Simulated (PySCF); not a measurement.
A series of related molecules.

All values: PBE0/pcSseg-1 (PySCF) at GFN2-xTB geometries, gas phase, one conformer each.

Problem. Rank by HOMO–LUMO gap, highest first.
A. `CC[C@](C)(CS)O[SiH3]`
B. `O[SiH2]C[C@](CC)(C)O[SiH3]`
C. `C[SiH2][C@](C)(CO)O[SiH3]`
D. `C[C@@]1(O[SiH3])CCOC1`
E. `CC[C@H](CO)O[SiH3]`
F. `CC[C@](C)(CO)O[SiH3]`

Solution. E (8.41 eV), B (8.15 eV), F (7.95 eV), D (7.81 eV), C (7.68 eV), A (6.91 eV).

Problem. Rank by the highest IAO charge on any atom, lowest value first.
A. `CC[C@@](C)(CO)[SiH2]O[SiH3]`
B. `CC[C@H](CO)O[SiH3]`
C. `CC[C@](C)(C[SiH2]O)O[SiH3]`
D. `C=C[C@@](C)(CO)O[SiH3]`

Solution. D (+0.845 e), B (+0.861 e), A (+0.974 e), C (+1.009 e).

Problem. Rank by the highest Hirshfeld charge on any atom, highest value first.
A. `CC[C@](C)(C[SiH2]O)O[SiH3]`
B. `CC[C@H](CO)O[SiH3]`
C. `CC[C@](C)(CO)O[SiH3]`
D. `CC[C@](C)(O[SiH3])C(=O)O`
E. `C([C@@]([SiH2]O[SiH3])(C)CO)C`

Solution. E (+0.403 e), A (+0.393 e), C (+0.377 e), B (+0.345 e), D (+0.335 e).

All values together:

```json
{"SMILES": "CC[C@](C)(CO)O[SiH3]", "change": "parent", "formula": "C5H14O2Si", "μ (D)": "2.06", "HOMO (eV)": "-7.53", "LUMO (eV)": "0.42", "lowest IAO charge (e)": "-0.654 (O)", "highest IAO charge (e)": "+0.863 (Si)", "lowest Hirshfeld charge (e)": "-0.230 (O)", "highest Hirshfeld charge (e)": "+0.377 (Si)"}
{"SMILES": "CC[C@](C)(O[SiH3])C(=O)O", "change": "CH2 replaced by C=O", "formula": "C5H12O3Si", "μ (D)": "3.06", "HOMO (eV)": "-7.98", "LUMO (eV)": "-0.16", "lowest IAO charge (e)": "-0.634 (O)", "highest IAO charge (e)": "+0.859 (Si)", "lowest Hirshfeld charge (e)": "-0.215 (O)", "highest Hirshfeld charge (e)": "+0.335 (Si)"}
{"SMILES": "C[C@@]1(O[SiH3])CCOC1", "change": "ring closed by a new O-C bond", "formula": "C5H12O2Si", "μ (D)": "0.90", "HOMO (eV)": "-7.35", "LUMO (eV)": "0.46", "lowest IAO charge (e)": "-0.643 (O)", "highest IAO charge (e)": "+0.860 (Si)", "lowest Hirshfeld charge (e)": "-0.215 (O)", "highest Hirshfeld charge (e)": "+0.375 (Si)"}
{"SMILES": "C[C@@H]1OC[C@]1(C)O[SiH3]", "change": "ring closed by a new O-C bond", "formula": "C5H12O2Si", "μ (D)": "1.96", "HOMO (eV)": "-7.20", "LUMO (eV)": "0.34", "lowest IAO charge (e)": "-0.635 (O)", "highest IAO charge (e)": "+0.861 (Si)", "lowest Hirshfeld charge (e)": "-0.207 (O)", "highest Hirshfeld charge (e)": "+0.379 (Si)"}
{"SMILES": "CC[C@](CO)(O[SiH3])[SiH2]C", "change": "SiH2 inserted into a C-C bond", "formula": "C5H16O2Si2", "μ (D)": "1.36", "HOMO (eV)": "-7.46", "LUMO (eV)": "0.20", "lowest IAO charge (e)": "-0.708 (C)", "highest IAO charge (e)": "+0.850 (Si)", "lowest Hirshfeld charge (e)": "-0.218 (O)", "highest Hirshfeld charge (e)": "+0.368 (Si)"}
{"SMILES": "CC[C@](C)(C[SiH2]O)O[SiH3]", "change": "SiH2 inserted into a C-O bond", "formula": "C5H16O2Si2", "μ (D)": "2.95", "HOMO (eV)": "-8.01", "LUMO (eV)": "0.14", "lowest IAO charge (e)": "-0.801 (O)", "highest IAO charge (e)": "+1.009 (Si)", "lowest Hirshfeld charge (e)": "-0.313 (O)", "highest Hirshfeld charge (e)": "+0.393 (Si)"}
{"SMILES": "C=C[C@@](C)(CO)O[SiH3]", "change": "C-C bond made double", "formula": "C5H12O2Si", "μ (D)": "1.49", "HOMO (eV)": "-7.56", "LUMO (eV)": "0.01", "lowest IAO charge (e)": "-0.646 (O)", "highest IAO charge (e)": "+0.845 (Si)", "lowest Hirshfeld charge (e)": "-0.220 (O)", "highest Hirshfeld charge (e)": "+0.369 (Si)"}
{"SMILES": "CC[C@](C)(CS)O[SiH3]", "change": "O replaced by S", "formula": "C5H14OSSi", "μ (D)": "2.23", "HOMO (eV)": "-6.62", "LUMO (eV)": "0.29", "lowest IAO charge (e)": "-0.651 (O)", "highest IAO charge (e)": "+0.858 (Si)", "lowest Hirshfeld charge (e)": "-0.202 (O)", "highest Hirshfeld charge (e)": "+0.377 (Si)"}
{"SMILES": "CC[C@H](CO)O[SiH3]", "change": "terminal C group replaced by H", "formula": "C4H12O2Si", "μ (D)": "2.58", "HOMO (eV)": "-7.69", "LUMO (eV)": "0.72", "lowest IAO charge (e)": "-0.641 (O)", "highest IAO charge (e)": "+0.861 (Si)", "lowest Hirshfeld charge (e)": "-0.218 (O)", "highest Hirshfeld charge (e)": "+0.345 (Si)"}
{"SMILES": "CC[C@@](C)(CO)[SiH2]O[SiH3]", "change": "SiH2 inserted into a C-O bond", "formula": "C5H16O2Si2", "μ (D)": "1.85", "HOMO (eV)": "-7.50", "LUMO (eV)": "-0.08", "lowest IAO charge (e)": "-0.882 (O)", "highest IAO charge (e)": "+0.974 (Si)", "lowest Hirshfeld charge (e)": "-0.286 (O)", "highest Hirshfeld charge (e)": "+0.403 (Si)"}
{"SMILES": "C[SiH2][C@](C)(CO)O[SiH3]", "change": "C replaced by Si", "formula": "C4H14O2Si2", "μ (D)": "1.65", "HOMO (eV)": "-7.23", "LUMO (eV)": "0.45", "lowest IAO charge (e)": "-0.713 (C)", "highest IAO charge (e)": "+0.862 (Si)", "lowest Hirshfeld charge (e)": "-0.211 (C/O)", "highest Hirshfeld charge (e)": "+0.371 (Si)"}
{"SMILES": "CC[C@@](CO)(OC)O[SiH3]", "change": "O inserted into a C-C bond", "formula": "C5H14O3Si", "μ (D)": "1.96", "HOMO (eV)": "-7.67", "LUMO (eV)": "0.76", "lowest IAO charge (e)": "-0.639 (O)", "highest IAO charge (e)": "+0.849 (Si)", "lowest Hirshfeld charge (e)": "-0.206 (O)", "highest Hirshfeld charge (e)": "+0.347 (Si)"}
```

Conformers: `[CH3:1][CH2:2][C@:3]([CH3:4])([CH2:5][OH:6])[O:7][SiH3:8]` with C1–C2–C3–C4 57°, C2–C3–C5–O6 -61°, C3–C5–O6–H -48°, C2–C3–O7–Si8 -68°; `[CH3:1][CH2:2][C@:3]([CH3:4])([O:5][SiH3:6])[C:7](=[O:8])[OH:9]` with C1–C2–C3–C4 -179°, C2–C3–O5–Si6 -126°, C2–C3–C7–O8 124°, C3–C7–O9–H -179°; `[CH3:1][C@@:2]1([O:3][SiH3:4])[CH2:5][CH2:6][O:7][CH2:8]1` with C1–C2–O3–Si4 -57°, C1–C2–C5–C6 117°, C2–C5–C6–O7 -22°, C5–C6–O7–C8 39°, C6–O7–C8–C2 -40°; `[CH3:1][C@@H:2]1[O:3][CH2:4][C@:5]1([CH3:6])[O:7][SiH3:8]` with C4–C5–O7–Si8 174°, C1–C2–O3–C4 -111°, C2–O3–C4–C5 -8°, O3–C4–C5–C6 -106°, C1–C2–C5–C4 108°; `[CH3:1][CH2:2][C@:3]([CH2:4][OH:5])([O:6][SiH3:7])[SiH2:8][CH3:9]` with C1–C2–C3–C4 -70°, C2–C3–C4–O5 -52°, C3–C4–O5–H -51°, C2–C3–O6–Si7 157°, C2–C3–Si8–C9 53°; `[CH3:1][CH2:2][C@:3]([CH3:4])([CH2:5][SiH2:6][OH:7])[O:8][SiH3:9]` with C1–C2–C3–C4 -57°, C2–C3–C5–Si6 -176°, C3–C5–Si6–O7 22°, C5–Si6–O7–H 6°, C2–C3–O8–Si9 53°; `[CH2:1]=[CH:2][C@@:3]([CH3:4])([CH2:5][OH:6])[O:7][SiH3:8]` with C1–C2–C3–C4 96°, C2–C3–C5–O6 -179°, C3–C5–O6–H -49°, C2–C3–O7–Si8 -69°; `[CH3:1][CH2:2][C@:3]([CH3:4])([CH2:5][SH:6])[O:7][SiH3:8]` with C1–C2–C3–C4 -178°, C2–C3–C5–S6 177°, C3–C5–S6–H 53°, C2–C3–O7–Si8 -69°; `[CH3:1][CH2:2][C@H:3]([CH2:4][OH:5])[O:6][SiH3:7]` with C1–C2–C3–C4 -76°, C2–C3–C4–O5 -179°, C3–C4–O5–H -60°, C2–C3–O6–Si7 161°; `[CH3:1][CH2:2][C@@:3]([CH3:4])([CH2:5][OH:6])[SiH2:7][O:8][SiH3:9]` with C1–C2–C3–C4 63°, C2–C3–C5–O6 -175°, C3–C5–O6–H -55°, C2–C3–Si7–O8 -166°, C3–Si7–O8–Si9 -129°; `[CH3:1][SiH2:2][C@:3]([CH3:4])([CH2:5][OH:6])[O:7][SiH3:8]` with C1–Si2–C3–C4 173°, Si2–C3–C5–O6 38°, C3–C5–O6–H 68°, Si2–C3–O7–Si8 -93°; `[CH3:1][CH2:2][C@@:3]([CH2:4][OH:5])([O:6][CH3:7])[O:8][SiH3:9]` with C1–C2–C3–C4 56°, C2–C3–C4–O5 177°, C3–C4–O5–H -54°, C2–C3–O6–C7 65°, C2–C3–O8–Si9 167°.

Problem. Give the shifts from the parent, `CC[C@](C)(CO)O[SiH3]`.

Solution. 
```json
{"SMILES": "CC[C@](C)(O[SiH3])C(=O)O", "change in μ (D)": "+1.00", "change in HOMO (eV)": "-0.45", "change in LUMO (eV)": "-0.58"}
{"SMILES": "C[C@@]1(O[SiH3])CCOC1", "change in μ (D)": "-1.16", "change in HOMO (eV)": "+0.18", "change in LUMO (eV)": "+0.04"}
{"SMILES": "C[C@@H]1OC[C@]1(C)O[SiH3]", "change in μ (D)": "-0.10", "change in HOMO (eV)": "+0.33", "change in LUMO (eV)": "-0.08"}
{"SMILES": "CC[C@](CO)(O[SiH3])[SiH2]C", "change in μ (D)": "-0.70", "change in HOMO (eV)": "+0.07", "change in LUMO (eV)": "-0.22"}
{"SMILES": "CC[C@](C)(C[SiH2]O)O[SiH3]", "change in μ (D)": "+0.89", "change in HOMO (eV)": "-0.48", "change in LUMO (eV)": "-0.28"}
{"SMILES": "C=C[C@@](C)(CO)O[SiH3]", "change in μ (D)": "-0.57", "change in HOMO (eV)": "-0.03", "change in LUMO (eV)": "-0.41"}
{"SMILES": "CC[C@](C)(CS)O[SiH3]", "change in μ (D)": "+0.17", "change in HOMO (eV)": "+0.91", "change in LUMO (eV)": "-0.13"}
{"SMILES": "CC[C@H](CO)O[SiH3]", "change in μ (D)": "+0.52", "change in HOMO (eV)": "-0.16", "change in LUMO (eV)": "+0.30"}
{"SMILES": "CC[C@@](C)(CO)[SiH2]O[SiH3]", "change in μ (D)": "-0.21", "change in HOMO (eV)": "+0.03", "change in LUMO (eV)": "-0.50"}
{"SMILES": "C[SiH2][C@](C)(CO)O[SiH3]", "change in μ (D)": "-0.41", "change in HOMO (eV)": "+0.30", "change in LUMO (eV)": "+0.03"}
{"SMILES": "CC[C@@](CO)(OC)O[SiH3]", "change in μ (D)": "-0.10", "change in HOMO (eV)": "-0.14", "change in LUMO (eV)": "+0.34"}
```

Cost: 12 timed runs behind this (PBE0/pcSseg-1 NMR shielding; inputs of 19 to 25 atoms) took 60 s to 2 min of wall time each (median 93 s), on one thread of Arm Neoverse N1. The hosts were shared, so the times are rough.
